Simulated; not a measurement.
Results of a calculation; reference values are marked as such.
Exchange energies: the exact (Fock) value of the Kohn-Sham orbitals and density-functional approximations, as 100 (|E| - |E exact|)/|E exact|, negative where the magnitude is too small. Species: Se4+ [Ar] 3d10 4s2; Hg2+ [Xe] 4f14 5d10; K+ [Ar]. Level of theory: non-relativistic Kohn-Sham, exchange-only B88, spin-polarised, spherical densities, point nucleus (a radial shooting solver on a logarithmic mesh with Libxc functionals). Every spin shell is full or empty, so the densities are truly spherical. Functionals are evaluated on that one density, not self-consistently.

\begin{tabular}{lrrr}
functional & Se4+ & Hg2+ & K+ \\ \hline
exact (hartree) & -84.0630 & -344.713 & -32.5363 \\
LDA & -5.62 & -3.80 & -7.51 \\
OPTX & +0.95 & +1.91 & +0.11 \\
B86b & +0.19 & +0.01 & +0.04 \\
G96 & +0.43 & +0.47 & +0.09 \\
APBE & +0.56 & +0.25 & +0.53 \\
TPSS & +0.02 & -0.42 & +0.15 \\
revTPSS & -0.70 & -0.89 & -0.55 \\
SCAN & +0.30 & +0.06 & +0.30 \\
MS2 & -0.33 & -0.66 & +0.01 \\
Tao-Mo & -0.55 & -0.83 & -0.24 \\
MVS & +0.08 & +0.09 & -0.17 \\
\end{tabular}

Timing: 3 timed runs behind this took 0.29 to 0.59 s of wall time each, on one thread (processor not recorded).
